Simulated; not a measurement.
Consider the redistribution: `N[SiH2][SiH2]N` + `C[S][Zn][NH2]` → `CS[SiH2][SiH2]N` + `[NH2][Zn][NH2]`.

Isolated molecules relaxed with PBE0-D4/def2-TZVP; ΔE leaves out vibrations. CCSD(T)/CBS is the MP2 limit (def2-TZVPP, def2-QZVPP) plus CCSD(T) − MP2 in def2-TZVPP, frozen cores. DFT in def2-TZVPP. Scalar relativity is left out up to krypton. One conformer a species, not always the lowest.

```
             level  ΔE (eV)
           PBE0-D4     0.46
            B2PLYP     0.51
SCS-MP2/def2-TZVPP     0.47
    MP2/def2-QZVPP     0.43
```

(1) What does CCSD(T)/CBS give? (Best estimate.)

Largest T1 diagnostic among the species: 0.015.

## Answers

(1) The calculation gave: +0.47 eV. The listed levels differ from it by -0.01, 0.04, 0.00, -0.04 eV.

In def2-TZVPP, CCSD(T) changes the Hartree–Fock value by −0.28 eV (the triples alone add −0.04 eV) and MP2 changes it by −0.33 eV. From PBE to PBE0 (25 % exact exchange), in def2-TZVPP and without D4, ΔE moves by +0.06 eV. The D4 term adds −0.07 eV with B3LYP and −0.04 eV with PBE0; it sums over pairs of atoms, weighted by their polarisabilities, and B3LYP, whose exchange is more repulsive, gets the larger term.

B3LYP here is the variant with VWN-RPA as its local correlation; programs differ in this.

CCSD(T)/CBS has its own doubt, a few kJ/mol, so smaller differences from it don't rank the levels.

Wall-clock times of runs on species here (7 to 14 atoms): PBE0-D4/def2-TZVPP single point (4 runs), 1.2 to 3.1 s each on 2 to 4 threads, plus one NVIDIA H100 GPU for one of the runs; PBE0-D4/def2-TZVP vibrational analysis (3 runs), 37 s to 2 min each on 4 threads. They ran on various AMD EPYC, Arm Neoverse and Intel Xeon processors (where recorded). Some hosts and some GPUs were shared, and the program was a development build.
